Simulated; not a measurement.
Species: the thorium ion Th4+. Configuration: [Rn].

Method: scalar-relativistic Kohn-Sham, LDA (Slater exchange, Perdew-Wang correlation), spin-polarised, spherical densities, finite nucleus; Fermi nuclear charge, rms radius 5.7848 fm; computed with a radial shooting solver on a logarithmic mesh with Libxc functionals.

Energy parts (Ry):
| part | energy |
|---|---|
| total | -52835.4872 |
| kinetic | 61499.2135 |
| electron-nucleus | -132986.2066 |
| Hartree | 19529.6145 |
| exchange-correlation | -878.1086 |

Orbitals (lengths in bohr, moments of r in powers of bohr):
orbital,occ.,eigenvalue (Ry),<r^4>,<1/r>,<r>
1s,2,-8074.701,2.206e-07,117.8,0.01411
2s,2,-1499.654,0.00003054,27.76,0.05927
2p,6,-1256.878,0.00002716,23.48,0.05488
3s,2,-377.7218,0.001080,10.25,0.1529
3p,6,-309.8998,0.001266,9.041,0.1566
3d,10,-248.7305,0.0009748,8.412,0.1422
4s,2,-96.74741,0.02215,4.468,0.3321
4p,6,-74.55301,0.03047,3.952,0.3567
4d,10,-51.45500,0.03869,3.569,0.3708
4f,14,-26.70753,0.04683,3.221,0.3702
5s,2,-23.25560,0.4141,1.999,0.6970
5p,6,-16.46019,0.6821,1.728,0.7843
5d,10,-9.13321,1.444,1.423,0.9277
6s,2,-5.78318,9.174,0.8686,1.514
6p,6,-4.06311,18.92,0.7145,1.808

The highest occupied level is 6p at -55.281 eV. Summed over all electrons, <r^2> = 47.41 bohr^2, which gives a Langevin (diamagnetic) susceptibility term of -37.5 x 10^-6 cm^3/mol. The electron density at the nucleus is 5.703e+06 e/bohr^3 (large components only).

Cost: the calculation behind this took 0.29 s (wall time) on one thread (processor not recorded).
